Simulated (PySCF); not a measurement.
**Quadrupole couplings in (F2In-mu-Cl)2**

Cartesian coordinates in Å; atom numbers follow the order of the lines, from 1:
```xyz
8

In   -0.8232   -0.4712    1.5077
F    -1.5580   -2.2608    1.5554
F    -0.8627    0.8879    2.8843
Cl    1.5466   -0.5629    0.6701
In    0.8581    0.4503   -1.5293
F     0.8944   -0.9140   -2.9011
F     1.5927    2.2399   -1.5790
Cl   -1.5096    0.5450   -0.6919
```

Level of theory for the field gradients with picture change: PBE0/pcSseg-1 (x2c-TZVPall-2c with s functions decontracted on In), 2c X2C, spin–orbit coupling included (SNSO), no solvent, finite nuclei, structure from PBE0-D3(BJ)/def2-SVP (PySCF integrals, density fitting).

Quadrupole moments (barn): 115In 0.77, 35Cl -0.08165.

Question: Give Vzz, the asymmetry η and eQq/h.

Answer: 
```
nucleus    atoms  Vzz (au)     η  eQq/h (MHz)
  115In  In1/In5    -2.550  0.67       -461.4
   35Cl  Cl4/Cl8    -1.588  0.38         30.5
```

Question: Where would the pure NQR of 35Cl at Cl4/Cl8 lie?

Answer: I = 3/2: ν = ½|eQq/h|(1 + η²/3)^½ = 16 MHz, an estimate for the free molecule; solids mostly lie some per cent lower.

Question: What do the heavy atoms' gradients become without picture change?

Answer: 
| atoms | with picture change | without |
| --- | --- | --- |
| In1/In5 | -2.550 | -2.849 |

Vzz in au. Without picture change the untransformed operator acts on decoupled orbitals, whose amplitude near the nucleus is too large.

Timing: the PySCF run behind this (8 atoms in its input) took 10 min on one thread of Arm Neoverse V2, with a peak memory of 2.2 GiB. The host was shared, so the time is rough.
